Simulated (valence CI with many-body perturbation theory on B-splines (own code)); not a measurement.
Mt IV: E2, M1 decay

Level of theory: configuration interaction combined with many-body perturbation theory (CI+MBPT): six valence electrons over a frozen Dirac-Fock core [Rn] 5f14, radial functions for each j: 7 s, 7 p, 8 d, 6 f, 4 g, 1 h, with the one-electron correlation potential Σ1 (screened to all orders), the two-electron term Σ2, the three-electron term Σ3, Breit, model QED; selected single and double excitations, second order for the rest, scaled by the run's own slope (own B-spline code, finite nucleus).

No measured spectrum was set against this ion. As an estimate, terms of the open shell hold to 2 to 4 % of their energy, and close levels can change places; different configurations can be misplaced against each other by 1,000 to 8,000 cm⁻¹. Among the levels kept, up to 2000 cm⁻¹ of a level comes from second order outside the variational space, and about a tenth of that is noise between levels of different J, which matters for small intervals. Only levels of the ground parity were solved; by the run's estimate the other parity begins above the list, which can be wrong where configurations are misplaced. The start configuration was taken from a lighter ion of the sequence.

Lines 1 to 50 of 114 in falling wavelength, among levels below 37611 cm⁻¹, chosen from the decays that carry over 1 % of a level's rate. Wavelengths and rates use the calculated energies, so an error of 2000 cm⁻¹ moves a line at 3123 nm by 62 % and its rate by three times that or more. Electric multipoles are in the length gauge, E1 and E2 with the static RPA response of the core. S is in atomic units (e²a₀⁴ for E2 and M2, e²a₀⁶ for E3), for M1 in squared Bohr magnetons. Weak lines are less certain than strong ones. Lines between different terms over intervals too small for the method are left out, as are lines whose strength nearly cancels. Where a level lies close to another of its J and parity, the split of strength between their lines is uncertain. The highest levels of a list are the least certain.

Levels are named by their leading jj configuration (3d3/2^4 stands for four electrons in 3d with j = 3/2), which in mixed levels can hold well under half, so a name can repeat and another be missing. Letters in brackets count levels of one name in rising energy.

| λ vac (nm) | Upper | Lower | Type | A (s⁻¹) | S (a.u.) |
| --- | --- | --- | --- | --- | --- |
| 3123 | (6d3/2^3 6d5/2^3) J=6 | (6d3/2^3 6d5/2^3) J=5 | M1 | 1.23e-01 | 1.81e+00 |
| 2336 | (6d3/2^3 6d5/2^2 7s) J=4 [c] | (6d3/2^3 6d5/2^3) J=5 | M1 | 9.46e-01 | 4.02e+00 |
| 2275 | (6d3/2^3 6d5/2^3) J=1 [b] | (6d3/2^3 6d5/2^2 7s) J=2 [a] | M1 | 1.00e+00 | 1.31e+00 |
| 1975 | (6d3/2^3 6d5/2^2 7s) J=3 [a] | (6d3/2^3 6d5/2^2 7s) J=2 [a] | M1 | 1.88e+00 | 3.76e+00 |
| 1686 | (6d3/2^4 6d5/2 7s) J=3 [b] | (6d3/2^4 6d5/2^2) J=4 | M1 | 1.08e+00 | 1.35e+00 |
| 1669 | (6d3/2^3 6d5/2^2 7s) J=5 | (6d3/2^3 6d5/2^2 7s) J=4 [a] | M1 | 2.84e+00 | 5.38e+00 |
| 1641 | (6d3/2^3 6d5/2^2 7s) J=1 | (6d3/2^3 6d5/2^2 7s) J=2 [b] | M1 | 6.66e-01 | 3.27e-01 |
| 1625 | (6d3/2^3 6d5/2^3) J=3 | (6d3/2^4 6d5/2 7s) J=3 [b] | M1 | 1.21e+00 | 1.35e+00 |
| 1581 | (6d3/2^3 6d5/2^2 7s) J=2 [c] | (6d3/2^3 6d5/2^3) J=1 [b] | M1 | 1.90e+00 | 1.39e+00 |
| 1537 | (6d3/2^3 6d5/2^2 7s) J=4 [c] | (6d3/2^3 6d5/2^2 7s) J=3 [b] | M1 | 2.29e+00 | 2.78e+00 |
| 1524 | (6d3/2^4 6d5/2 7s) J=3 [b] | (6d3/2^4 6d5/2 7s) J=2 [a] | M1 | 4.40e+00 | 4.05e+00 |
| 1522 | (6d3/2^3 6d5/2^3) J=6 | (6d3/2^3 6d5/2^2 7s) J=6 | M1 | 1.12e-01 | 1.90e-01 |
| 1516 | (6d3/2^3 6d5/2^2 7s) J=3 [a] | (6d3/2^3 6d5/2^2 7s) J=4 [a] | M1 | 5.95e-01 | 5.38e-01 |
| 1443 | (6d3/2^3 6d5/2^3) J=6 | (6d3/2^3 6d5/2^2 7s) J=5 | M1 | 9.91e-02 | 1.43e-01 |
| 1432 | (6d3/2^3 6d5/2^2 7s) J=3 [c] | (6d3/2^3 6d5/2^2 7s) J=2 [b] | M1 | 2.10e+00 | 1.60e+00 |
| 1421 | (6d3/2^3 6d5/2^2 7s) J=2 [a] | (6d3/2^3 6d5/2^3) J=1 [a] | M1 | 3.79e+00 | 2.02e+00 |
| 1407 | (6d3/2^3 6d5/2^2 7s) J=4 [a] | (6d3/2^4 6d5/2 7s) J=3 [b] | M1 | 4.39e+00 | 4.08e+00 |
| 1406 | (6d3/2^3 6d5/2^2 7s) J=2 [c] | (6d3/2^3 6d5/2^2 7s) J=2 [b] | M1 | 6.73e+00 | 3.47e+00 |
| 1350 | (6d3/2^3 6d5/2^2 7s) J=4 [c] | (6d3/2^3 6d5/2^2 7s) J=3 [a] | M1 | 1.98e+00 | 1.63e+00 |
| 1335 | (6d3/2^3 6d5/2^2 7s) J=3 [b] | (6d3/2^3 6d5/2^2 7s) J=4 [a] | M1 | 9.91e-01 | 6.11e-01 |
| 1294 | (6d3/2^3 6d5/2^2 7s) J=4 [b] | (6d3/2^3 6d5/2^3) J=3 | M1 | 3.41e+00 | 2.47e+00 |
| 1249 | (6d3/2^3 6d5/2^2 7s) J=4 [c] | (6d3/2^3 6d5/2^2 7s) J=5 | M1 | 1.45e+00 | 9.43e-01 |
| 1236 | (6d3/2^3 6d5/2^3) J=2 | (6d3/2^3 6d5/2^2 7s) J=2 [a] | M1 | 4.75e+00 | 1.66e+00 |
| 1225 | (6d3/2^3 6d5/2^3) J=1 [a] | (6d3/2^4 6d5/2 7s) J=2 [a] | M1 | 1.85e+01 | 3.79e+00 |
| 1207 | (6d3/2^3 6d5/2 7s^2) J=1 | (6d3/2^3 6d5/2^3) J=1 [b] | M1 | 1.25e+00 | 2.45e-01 |
| 1184 | (6d3/2^3 6d5/2^2 7s) J=3 [b] | (6d3/2^3 6d5/2^3) J=3 | M1 | 2.63e-01 | 1.13e-01 |
| 1158 | (6d3/2^3 6d5/2^2 7s) J=2 [a] | (6d3/2^4 6d5/2 7s) J=3 [b] | M1 | 3.50e+00 | 1.01e+00 |
| 1140 | (6d3/2^3 6d5/2 7s^2) J=1 | (6d3/2^4 7s^2) J=0 [b] | M1 | 1.26e+01 | 2.08e+00 |
| 1138 | (6d3/2^4 6d5/2 7s) J=2 [a] | (6d3/2^4 6d5/2 7s) J=3 [a] | M1 | 3.28e+00 | 8.95e-01 |
| 1126 | (6d3/2^3 6d5/2^2 7s) J=2 [b] | (6d3/2^4 6d5/2 7s) J=2 [b] | M1 | 1.54e+01 | 4.09e+00 |
| 1113 | (6d3/2^4 6d5/2^2) J=0 | (6d3/2^3 6d5/2^3) J=1 [b] | M1 | 1.61e+00 | 8.22e-02 |
| 1089 | (6d3/2^4 7s^2) J=0 [b] | (6d3/2^4 6d5/2 7s) J=2 [b] | E2 | 8.63e-02 | 1.18e+01 |
| 1079 | (6d3/2^3 6d5/2^3) J=1 [a] | (6d3/2^4 7s^2) J=0 [a] | M1 | 1.58e+01 | 2.21e+00 |
| 1062 | (6d3/2^4 6d5/2^2) J=4 | (6d3/2^4 6d5/2 7s) J=3 [a] | M1 | 2.97e-01 | 1.19e-01 |
| 1062 | (6d3/2^4 6d5/2^2) J=4 | (6d3/2^4 6d5/2 7s) J=3 [a] | E2 | 1.01e-02 | 1.09e+01 |
| 1035 | (6d3/2^3 6d5/2^3) J=1 [b] | (6d3/2^4 6d5/2 7s) J=2 [b] | M1 | 2.33e+00 | 2.88e-01 |
| 1035 | (6d3/2^3 6d5/2^3) J=4 | (6d3/2^3 6d5/2^2 7s) J=4 [a] | M1 | 3.36e+00 | 1.24e+00 |
| 1031 | (6d3/2^3 6d5/2^2 7s) J=1 | (6d3/2^3 6d5/2^2 7s) J=2 [a] | M1 | 1.17e+01 | 1.42e+00 |
| 1007 | (6d3/2^4 6d5/2 7s) J=2 [b] | (6d3/2^4 6d5/2 7s) J=2 [a] | M1 | 6.69e+00 | 1.27e+00 |
| 890.5 | (6d3/2^3 6d5/2^2 7s) J=3 [b] | (6d3/2^4 6d5/2 7s) J=2 [b] | M1 | 1.30e+01 | 2.39e+00 |
| 874.8 | (6d3/2^3 6d5/2^3) J=1 [b] | (6d3/2^3 6d5/2^3) J=1 [a] | M1 | 5.87e+00 | 4.37e-01 |
| 827.7 | (6d3/2^3 6d5/2^3) J=3 | (6d3/2^4 6d5/2^2) J=4 | M1 | 3.09e+01 | 4.55e+00 |
| 824.6 | (6d3/2^3 6d5/2^2 7s) J=3 [c] | (6d3/2^3 6d5/2^2 7s) J=4 [a] | M1 | 1.62e+01 | 2.36e+00 |
| 816.6 | (6d3/2^3 6d5/2^2 7s) J=2 [b] | (6d3/2^4 6d5/2 7s) J=3 [b] | M1 | 1.19e+01 | 1.20e+00 |
| 788.5 | (6d3/2^3 6d5/2 7s^2) J=1 | (6d3/2^3 6d5/2^2 7s) J=2 [a] | M1 | 2.68e+00 | 1.46e-01 |
| 786.6 | (6d3/2^3 6d5/2^3) J=3 | (6d3/2^4 6d5/2 7s) J=2 [a] | M1 | 1.56e+00 | 1.97e-01 |
| 767.2 | (6d3/2^3 6d5/2^2 7s) J=4 [a] | (6d3/2^4 6d5/2^2) J=4 | M1 | 2.18e+01 | 3.29e+00 |
| 764.6 | (6d3/2^3 6d5/2^2 7s) J=3 [c] | (6d3/2^3 6d5/2^3) J=3 | M1 | 1.46e+01 | 1.69e+00 |
| 757.3 | (6d3/2^3 6d5/2^2 7s) J=2 [c] | (6d3/2^3 6d5/2^3) J=3 | M1 | 7.55e-01 | 6.08e-02 |
| 748.7 | (6d3/2^3 6d5/2^3) J=2 | (6d3/2^4 6d5/2 7s) J=2 [b] | M1 | 6.75e+00 | 5.25e-01 |

Timing: the run behind this took 36 min (wall time) on one thread of Intel Xeon at 2.3 GHz. The host was shared with other jobs.
